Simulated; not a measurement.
Reactions of AlH₆NOSi, SMILES `[OH][AlH][NH][SiH3]`.

Isolated molecules relaxed with PBE0-D4/def2-TZVP; ΔE leaves out vibrations. CBS: MP2 limit from def2 TZ/QZ plus the TZ coupled-cluster correction, frozen cores. This one scheme is used for every species. def2 core potentials past Kr. For Ge, I, Se outer-core shells are correlated without core-valence functions, which leaves a few kJ/mol of doubt a bond. Scalar relativity is left out up to krypton. Each species was taken in one conformer, which may not be the lowest. Close contacts that the SMILES don't draw, and that count in the energies: Se···Al 2.72 Å in `[OH][AlH][CH2][SeH]`; Al···S 2.63 Å in `C[SiH](S)[AlH][OH]`.

(1) Order these by ΔE at CCSD(T)/CBS, lowest first. (Best estimate.)
A. `[OH][AlH][NH][SiH3]` + `[GeH3][I]` → `[OH][AlH][I]` + `[SiH3][NH][GeH3]`
B. `[OH][AlH][NH][SiH3]` + `CC(O)S` → `[OH][AlH][SH]` + `CC(O)N[SiH3]`
C. `[OH][AlH][NH][SiH3]` + `C[SeH]` → `[OH][AlH][CH2][SeH]` + `N[SiH3]`
D. `[OH][AlH][NH][SiH3]` + `C[SiH](N)S` → `C[SiH](S)[AlH][OH]` + `NN[SiH3]`

Largest T1 diagnostic: 0.012, for `C[SiH](S)[AlH][OH]`.

Answers

(1) B (-21.5 kJ/mol), A (+17.1 kJ/mol), C (+88.9 kJ/mol), D (+353.8 kJ/mol).

Wall times of runs on species here (5 to 14 atoms): PBE0-D4/def2-TZVP relaxation (13 runs), 4 to 52 s each; PBE0-D4/def2-TZVP vibrational analysis (10 runs), 13 s to 2.2 min each. They ran on 2 to 4 threads of various Arm Neoverse and Intel Xeon processors (where recorded). Some hosts were shared, so the times are rough. The program was a development build.
